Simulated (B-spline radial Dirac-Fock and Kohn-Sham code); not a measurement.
**6s photoionisation of Cm⁴⁺ near threshold**

System: curium as Cm⁴⁺, configuration 1s2 2s2 2p6 3s2 3p6 3d10 4s2 4p6 4d10 4f14 5s2 5p6 5d10 5f6 6s2 6p6. The computed 6s threshold is 104.3 eV; without correlation, outer thresholds are uncertain by 1 to 2 eV. With an open shell the threshold is an average over the terms of the final ion.

Level of theory: Dirac-Hartree-Slater photoionisation with all multipoles and Dirac-Fock thresholds; a radial atomic solver. Interchannel coupling and autoionising resonances are not included, so magnitudes near threshold are approximate.

**Question.** How do σ and β run from threshold to 400 eV kinetic energy?

**Answer.** The cross section shows no minimum in this range. It is largest at the lowest energy, 0.0914 Mb. β ranges from -0.83 (at 1.5 eV) to 1.12.

```csv
kinetic energy (eV),σ (Mb),β
1.5,0.0914,-0.83
1.9,0.0909,-0.83
2.3,0.0902,-0.83
2.9,0.0894,-0.83
3.7,0.0883,-0.82
4.6,0.0871,-0.82
5.7,0.0855,-0.81
7.2,0.0837,-0.80
9.0,0.0816,-0.79
11.2,0.0790,-0.77
14.0,0.0758,-0.74
17.5,0.0715,-0.72
21.9,0.0678,-0.69
27.4,0.0636,-0.63
34.2,0.0591,-0.55
42.8,0.0544,-0.44
53.5,0.0495,-0.30
66.9,0.0445,-0.14
83.7,0.0397,0.04
104.7,0.0349,0.22
130.9,0.0302,0.39
163.6,0.0258,0.55
204.6,0.0219,0.71
255.8,0.0183,0.86
319.9,0.0151,1.00
400.0,0.0122,1.12
```
